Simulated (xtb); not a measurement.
The aim was a calculation of H6AlO2Si2 (SMILES [SiH3][O][Al][O][SiH3]), doublet, geometry from GFN2-xTB (such geometries of metal compounds can be far from the true shape) (the spin is typed, not shown lowest) with GFN2-xTB (xtb).

Input for xtb:
```
$ xtb mol.xyz --gfn 2 --chrg 0 --uhf 1 --json

# file mol.xyz
10

Al   -0.02698009   -0.40702412    0.04274690
O    -1.39877031    0.07977984    0.89955735
Si   -2.72988943    0.55834387    1.73074908
H    -2.74818189   -0.22675223    2.96476467
H    -3.87857814    0.26998013    0.87225771
H    -2.57225849    1.98996200    1.98552104
O     1.38427311   -0.29244768   -0.87818295
Si    2.75557733   -0.17311954   -1.77079069
H     3.84060494   -0.67649878   -0.92880390
H     2.91938344    1.24242671   -2.10048748
```

It wrote (shortened):

```
   ID    Z sym.   atoms
    1   13 Al     1
    2    8 O      2, 7
    3   14 Si     3, 8
    4    1 H      4-6, 9, 10

           -------------------------------------------------
          |                Calculation Setup                |
           -------------------------------------------------

           -------------------------------------------------
          |                 G F N 2 - x T B                 |
           -------------------------------------------------

          ...................................................
          :                      SETUP                      :
          :.................................................:
          :  # basis functions                  43          :
          :  # atomic orbitals                  40          :
          :  # shells                           18          :
          :  # electrons                        28          :
          :  max. iterations                   250          :
          :  Hamiltonian                  GFN2-xTB          :
          :  restarted?                      false          :
          :  GBSA solvation                  false          :
          :  PC potential                    false          :
          :  electronic temp.          300.0000000     K    :
          :  accuracy                    1.0000000          :
          :  -> integral cutoff          0.2500000E+02      :
          :  -> integral neglect         0.1000000E-07      :
          :  -> SCF convergence          0.1000000E-05 Eh   :
          :  -> wf. convergence          0.1000000E-03 e    :
          :  Broyden damping             0.4000000          :
          :  net charge                          0          :
          :  unpaired electrons                  1          :
          ...................................................

 iter      E             dE          RMSdq      gap      omega  full diag
   1    -15.0671314 -0.150671E+02  0.106E+01    0.94       0.0  T
   2    -14.5623066  0.504825E+00  0.117E+01    2.60       1.0  T
   3    -15.2581525 -0.695846E+00  0.703E+00    0.47       1.0  T
   4    -15.2899005 -0.317480E-01  0.110E+01    0.10       1.0  T
   5    -15.1921935  0.977071E-01  0.127E+01    0.14       1.0  T
   6    -15.2096852 -0.174917E-01  0.122E+01    0.13       1.0  T
   7    -15.2165364 -0.685115E-02  0.973E+00    1.41       1.0  T
   8    -15.2692132 -0.526768E-01  0.795E+00    0.70       1.0  T
[...]
         :: total energy             -15.350265697972 Eh    ::
[...]
     5   1 H        0.918    -0.103     5.665     3.723
     6   1 H        0.919    -0.106     5.786     3.762
     7   8 O        1.504    -0.458    22.133     6.344
     8  14 Si       2.658     0.456   177.039    29.219
     9   1 H        0.918    -0.053     4.169     3.193
    10   1 H        0.919    -0.054     4.186     3.200

 Mol. C6AA /au·bohr⁶  :       3213.014552
 Mol. C8AA /au·bohr⁸  :     166204.580774
 Mol. α(0) /au        :        112.836264

Wiberg/Mayer (AO) data.
largest (>0.10) Wiberg bond orders for each atom

 ---------------------------------------------------------------------------
     #   Z sym  total        # sym  WBO       # sym  WBO       # sym  WBO
 ---------------------------------------------------------------------------
     1  13 Al   2.887 --     2 O    1.187     7 O    1.163     8 Si   0.437
     2   8 O    2.346 --     1 Al   1.187     3 Si   1.047
     3  14 Si   3.791 --     2 O    1.047     5 H    0.891     4 H    0.891
                             6 H    0.890
     4   1 H    0.988 --     3 Si   0.891
     5   1 H    0.989 --     3 Si   0.891
     6   1 H    0.988 --     3 Si   0.890
     7   8 O    2.335 --     1 Al   1.163     8 Si   1.088
     8  14 Si   3.292 --     7 O    1.088    10 H    0.872     9 H    0.870
                             1 Al   0.437
     9   1 H    0.978 --     8 Si   0.870
    10   1 H    0.978 --     8 Si   0.872
 ---------------------------------------------------------------------------

Topologies differ in total number of bonds
Writing topology from bond orders to xtbtopo.mol

molecular dipole:
                 x           y           z       tot (Debye)
 q only:        0.912      -0.194      -0.719
   full:        0.957      -0.116      -0.667       2.980
molecular quadrupole (traceless):
                xx          xy          yy          xz          yz          zz
 q only:        3.876      -1.188      -4.268      -6.535       1.107       0.392
  q+dip:        2.428       0.201      -1.953      -2.758      -0.273      -0.475
   full:        2.167      -0.357      -2.578      -3.710       0.293       0.411

           -------------------------------------------------
          | TOTAL ENERGY              -15.350265697972 Eh   |
          | GRADIENT NORM               0.045517465207 Eh/α |
          | HOMO-LUMO GAP               0.106342685653 eV   |
           -------------------------------------------------

normal termination of xtb
```

Q: What went wrong, and how is it mended?

A: The line of atom 9 (H) was lost. The run ends without an error, but with the wrong result: -15.35027 Eh against -15.91923 Eh for the correct input (357.0 kcal/mol). Signs: gap 0.11 eV in place of 3.92 eV; gradient norm 0.046 Eh/bohr in place of 0.000 Eh/bohr. Mend: put the missing hydrogen line back.
```diff
 # file mol.xyz
-10
+11
+H      2.54611838    -0.99960202    -2.95937437
```
